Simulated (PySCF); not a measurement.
Isomers of C5H7F2NOSi, from PBE0-D3(BJ)/def2-SVP geometry optimisation, gas phase (PySCF 2.14.0). One conformer each, no zero-point energy, no frequencies.

Question: Which is lowest in electronic energy at this level?
A. `[N:1]#[C:2][Si@@H:3]1[CH2:4][C@@H:5]([F:6])[O:7][CH2:8][C@@H:9]1[F:10]` with C2–Si3–C4–C5 -161°, Si3–C4–C5–F6 -63°, C4–C5–O7–C8 -70°, C5–O7–C8–C9 65°: A = 1886, B = 882.6, C = 701.6 MHz, dipole 3.28 D
B. `[N:1]#[C:2][C@:3]1([CH:4]([F:5])[F:6])[CH2:7][O:8][SiH2:9][CH2:10]1` with C2–C3–C4–F5 -65°, C2–C3–C7–O8 -78°, C3–C7–O8–Si9 -27°, C7–O8–Si9–C10 5°, O8–Si9–C10–C3 18°: A = 1674, B = 943.5, C = 774.6 MHz, dipole 3.44 D
C. `[N:1]#[C:2][Si@@H:3]1[CH2:4][C@@H:5]([F:6])[O:7][CH2:8][C@H:9]1[F:10]` with C2–Si3–C4–C5 -159°, Si3–C4–C5–F6 -68°, C4–C5–O7–C8 -70°, C5–O7–C8–C9 72°: A = 1630, B = 883.4, C = 657.3 MHz, dipole 3.07 D
D. `[N:1]#[C:2][Si@@H:3]1[CH2:4][C@H:5]([F:6])[O:7][CH2:8][C@@H:9]1[F:10]` with C2–Si3–C4–C5 -75°, Si3–C4–C5–F6 72°, C4–C5–O7–C8 69°, C5–O7–C8–C9 -74°: A = 1356, B = 1110, C = 834.1 MHz, dipole 4.88 D

Answer: B. That is `N#C[C@]1(C(F)F)CO[SiH2]C1`, 15.9 kcal/mol below the next.

```csv
SMILES,mapped SMILES,E (Eh),relative (kcal/mol),relative (kJ/mol),dipole (D)
N#C[C@]1(C(F)F)CO[SiH2]C1,[N:1]#[C:2][C@:3]1([CH:4]([F:5])[F:6])[CH2:7][O:8][SiH2:9][CH2:10]1,-812.75847,0.0,0.0,3.44
N#C[Si@@H]1C[C@@H](F)OC[C@@H]1F,[N:1]#[C:2][Si@@H:3]1[CH2:4][C@@H:5]([F:6])[O:7][CH2:8][C@@H:9]1[F:10],-812.73313,15.9,66.5,3.28
N#C[Si@@H]1C[C@@H](F)OC[C@H]1F,[N:1]#[C:2][Si@@H:3]1[CH2:4][C@@H:5]([F:6])[O:7][CH2:8][C@H:9]1[F:10],-812.73187,16.7,69.8,3.07
N#C[Si@@H]1C[C@H](F)OC[C@@H]1F,[N:1]#[C:2][Si@@H:3]1[CH2:4][C@H:5]([F:6])[O:7][CH2:8][C@@H:9]1[F:10],-812.73123,17.1,71.5,4.88
```

As drawn, the lowest has two fluorines on one carbon, an Si–O bond and a quaternary carbon, which the highest lacks.

Run times: 4 timed runs behind this (PBE0-D3(BJ)/def2-SVP geometry optimisation; inputs of 17 atoms) needed 87 s to 4 min of wall time each, on one thread of various Arm Neoverse and Intel Xeon processors. The hosts were shared with other jobs, which can slow a run.
